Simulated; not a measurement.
Consider the substitution at a C–Si bond: `C/C=C(\C)[SiH3]` + HBr → `C/C=C(\C)Br` + SiH₄.

Isolated molecules relaxed with PBE0-D4/def2-TZVP; ΔE leaves out vibrations. CCSD(T)/CBS is the MP2 limit (def2-TZVPP, def2-QZVPP) plus CCSD(T) − MP2 in def2-TZVPP, frozen cores. This one scheme is used for every species. Double bonds are as drawn, so ΔE can hold a change between cis and trans. DFT in def2-TZVPP. For Br outer-core shells are correlated without core-valence functions, which leaves a few kJ/mol of doubt a bond. Scalar relativity is left out up to krypton.

```tsv
level	ΔE (kJ/mol)
PBE0-D4	39.3
ωB97X-V	37.4
B2PLYP	35.0
PBE	33.4
SCS-MP2/def2-TZVPP	33.0
CCSD/def2-TZVPP	38.3
SCS-MP2/def2-QZVPP	34.7
HF/CBS(def2)	39.9
```

(1) What does CCSD(T)/CBS give? (An estimate is asked.)

Largest T1 diagnostic among the species: 0.011.

## Answers

(1) The program gave: +39.1 kJ/mol. The listed levels differ from it by 0.2, -1.7, -4.1, -5.7, -6.1, -0.8, -4.4, 0.8 kJ/mol.

From PBE to PBE0 (25 % exact exchange), in def2-TZVPP and without D4, ΔE moves by +3.8 kJ/mol. The D4 term adds +3.2 kJ/mol with B3LYP and +2.0 kJ/mol with PBE0; it sums over pairs of atoms, weighted by their polarisabilities, and B3LYP, whose exchange is more repulsive, gets the larger term.

CCSD(T)/CBS has its own doubt, a few kJ/mol and more with outer-core shells, so smaller differences from it don't rank the levels.

B3LYP here is the variant with VWN-RPA as its local correlation; programs differ in this.

Wall times of runs on species here (2 to 15 atoms): PBE0-D4/def2-TZVPP single point (4 runs), 0.45 to 4.1 s each; PBE0-D4/def2-TZVP vibrational analysis (3 runs), 3.5 s to 2.4 min each; PBE0-D4/def2-TZVP relaxation (4 runs), 2 to 26 s each; CCSD(T)/def2-TZVPP single point (4 runs), 0.89 s to 6.3 min each. They ran on 2 to 4 threads of various AMD EPYC, Arm Neoverse and Intel Xeon processors (where recorded). Some hosts were shared with other jobs. The program was a development build.
